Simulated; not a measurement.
Reactions of CCl₂Se, SMILES `ClC(Cl)=[Se]`.

Gas-phase electronic energies from the program, PBE0-D4/def2-TZVP geometries. CBS: MP2 limit from def2 TZ/QZ plus the TZ coupled-cluster correction, frozen cores. This one scheme is used for every species, atoms too. Functionals use def2-TZVPP. B3LYP here is the variant with VWN-RPA as its local correlation; programs differ in this. Open shells (•) are unrestricted, without spin–orbit coupling. Spin–orbit coupling would lower the free atoms: a little for C, Cl; clearly for Se. For Se outer-core shells are correlated without core-valence functions, so the limit isn't a true one: a few kJ/mol of doubt a bond, and 10 to 20 or more in all where bonds break to atoms. Scalar relativity is left out up to krypton. One conformer a species, not always the lowest.

```json
{"reaction": "`ClC(Cl)=[Se]` + NH₃ → `NC(Cl)=[Se]` + HCl", "B3LYP-D4 (kJ/mol)": "-83"}
{"reaction": "`ClC(Cl)=[Se]` + H–F → `FC(Cl)=[Se]` + HCl", "B3LYP-D4 (kJ/mol)": "-3"}
{"reaction": "`ClC(Cl)=[Se]` → C• + 2 Cl• + Se•", "B3LYP-D4 (kJ/mol)": "1101"}
{"reaction": "`ClC(Cl)=[Se]` + H₂ → `ClC=[Se]` + HCl", "B3LYP-D4 (kJ/mol)": "-78"}
```

(1) Give the CCSD(T)/CBS values in the same order. (Best estimate.)

Largest T1 diagnostic: 0.016, for `NC(Cl)=[Se]`.

## Answers

(1) The program gave: -74, 10, 1121, -83 kJ/mol.

Wall times of runs on species here (2 to 6 atoms): PBE0-D4/def2-TZVPP single point (8 runs), 0.05 to 3.7 s each; PBE0-D4/def2-TZVP vibrational analysis (8 runs), 0.15 to 84 s each. They ran on 2 threads of various AMD EPYC, Arm Neoverse and Intel Xeon processors (where recorded). Some hosts were shared with other jobs. The program was a development build.
